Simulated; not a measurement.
Reactions of CH7Al2N (`C[N]([AlH2])[AlH2]`).

Gas-phase electronic energies from the program, PBE0-D4/def2-TZVP geometries. CCSD(T)/CBS is the MP2 limit (def2-TZVPP, def2-QZVPP) plus CCSD(T) − MP2 in def2-TZVPP, frozen cores. This one scheme is used for every species. Double bonds are as drawn, so ΔE can hold a change between cis and trans. DFT in def2-TZVPP. Scalar relativity is left out up to krypton. One conformer a species, not always the lowest.

```json
{"reaction": "`C[N]([AlH2])[AlH2]` + `C[S][Zn][SH]` → `C[S][Zn][S]C` + `[AlH2][NH][AlH2]`", "CCSD/CBS(def2) (kcal/mol)": "-7.5", "ωB97X-V (kcal/mol)": "-6.9", "CCSD(T)/CBS(def2) (kcal/mol)": "-7.5"}
{"reaction": "`C[N]([AlH2])[AlH2]` + `N[Si]1(Cl)CO1` → `[AlH2][NH][Si]1(Cl)CO1` + `C[NH][AlH2]`", "CCSD/CBS(def2) (kcal/mol)": "-5.5", "ωB97X-V (kcal/mol)": "-5.3", "CCSD(T)/CBS(def2) (kcal/mol)": "-5.3"}
{"reaction": "`C[N]([AlH2])[AlH2]` + H₂S → `[AlH2][SH]` + `C[NH][AlH2]`", "CCSD/CBS(def2) (kcal/mol)": "-9.0", "ωB97X-V (kcal/mol)": "-9.0", "CCSD(T)/CBS(def2) (kcal/mol)": "-8.6"}
{"reaction": "`C[N]([AlH2])[AlH2]` + `[SiH3]BO[SiH3]` → `[AlH2][B]([SiH3])O[SiH3]` + `C[NH][AlH2]`", "CCSD/CBS(def2) (kcal/mol)": "29.0", "ωB97X-V (kcal/mol)": "27.8", "CCSD(T)/CBS(def2) (kcal/mol)": "28.5"}
{"reaction": "`C[N]([AlH2])[AlH2]` + `F/C=C\\S` → `F/C=C/[S][AlH2]` + `C[NH][AlH2]`", "CCSD/CBS(def2) (kcal/mol)": "-4.3", "ωB97X-V (kcal/mol)": "-5.3", "CCSD(T)/CBS(def2) (kcal/mol)": "-4.8"}
{"reaction": "`C[N]([AlH2])[AlH2]` + `O[SiH3]` → `[AlH2][O][SiH3]` + `C[NH][AlH2]`", "CCSD/CBS(def2) (kcal/mol)": "-19.9", "ωB97X-V (kcal/mol)": "-19.4", "CCSD(T)/CBS(def2) (kcal/mol)": "-18.9"}
{"reaction": "`C[N]([AlH2])[AlH2]` + `Oc1ccccc1` → `COc1ccccc1` + `[AlH2][NH][AlH2]`", "CCSD/CBS(def2) (kcal/mol)": "-3.3", "ωB97X-V (kcal/mol)": "-3.5", "CCSD(T)/CBS(def2) (kcal/mol)": "-3.1"}
{"reaction": "`C[N]([AlH2])[AlH2]` + `CC(N)=S` → `CC(=S)[NH][AlH2]` + `C[NH][AlH2]`", "CCSD/CBS(def2) (kcal/mol)": "-2.1", "ωB97X-V (kcal/mol)": "-1.3", "CCSD(T)/CBS(def2) (kcal/mol)": "-1.9"}
```

Largest T1 diagnostic: 0.017, for `CC(=S)[NH][AlH2]`.

Wall times of runs on species here (3 to 16 atoms): PBE0-D4/def2-TZVPP single point (19 runs), 0.25 to 12 s each on 2 to 4 threads, plus one NVIDIA H100 GPU for 3 of the runs; MP2/def2-QZVPP single point (15 runs), 4.2 to 34 s each on 2 to 4 threads, plus one NVIDIA H100 GPU for 2 of the runs; CCSD(T)/def2-QZVPP single point (2 runs), 8 to 59 s each on 2 threads; PBE0-D4/def2-TZVP vibrational analysis (15 runs), 2.9 s to 4.5 min each on 2 to 4 threads, plus one NVIDIA H100 GPU for 3 of the runs. They ran on various AMD EPYC, Arm Neoverse and Intel Xeon processors (where recorded). Some hosts and some GPUs were shared with other jobs. The program was a development build.
